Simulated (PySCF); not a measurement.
**Question.** Write Cartesian coordinates for `[O+]#[C-]->[Rh+]1234(<-[C-]#[O+])<-[cH]5[cH]->1[cH]->2[cH-]->3[cH]->45` (RhCp(CO)2) as optimised with PBE0-D3(BJ)/def2-SVP. (Singlet state.)

**Answer.** 
```
atom  x, y, z in Å
Rh1    0.015   -0.020   -0.828
C2     1.182    0.093    1.065
C3     0.426   -1.125    1.149
C4    -0.936   -0.771    1.105
C5    -1.028    0.671    1.060
C6     0.279    1.204    1.097
H7     2.269    0.162    1.081
H8     0.837   -2.132    1.195
H9    -1.782   -1.457    1.123
H10   -1.954    1.244    1.046
H11    0.552    2.257    1.095
C12    1.330   -0.046   -2.123
O13    2.153   -0.057   -2.921
C14   -1.283   -0.043   -2.146
O15   -2.094   -0.055   -2.955
```

Any rigid rotation of these coordinates is as good. Atoms count from 1 in this order. Rh1 (rhodium bonded to 7 C) has angles from 35.8° to 166.9°. The 5 C–C bonds span 1.408 Å (C3–C4) to 1.446 Å (C4–C5), a spread of 0.038 Å. The C–Rh distances run from 1.846 Å (Rh1–C12) to 2.302 Å (Rh1–C3), a spread of 0.456 Å.

Bonds between heavy atoms (Å): Rh1–C2 2.227, Rh1–C3 2.302, Rh1–C4 2.281, Rh1–C5 2.264, Rh1–C6 2.296, Rh1–C12 1.846, Rh1–C14 1.849, C2–C3 1.436, C2–C6 1.431, C3–C4 1.408, C4–C5 1.446, C5–C6 1.412, C12–O13 1.146, C14–O15 1.146.

Theory: PySCF 2.14.0, PBE0-D3(BJ)/def2-SVP geometry optimisation, gas phase, def2 core potentials past Kr.

No PBE0-D3(BJ)/def2-SVP frequencies stand behind this structure, so it isn't proved a minimum. Torsions: Rh1–C2–C3–Rh1 0°, Rh1–C2–C6–Rh1 0°, Rh1–C3–C4–Rh1 0°, Rh1–C4–C5–Rh1 0°, Rh1–C5–C6–Rh1 0°.

Run time: the PBE0-D3(BJ)/def2-SVP geometry optimisation behind this (15 atoms in its input) needed 2.4 min (wall time) on one thread of Intel Xeon 6975P-C, with a peak memory of 0.95 GiB. The host was shared with other jobs.
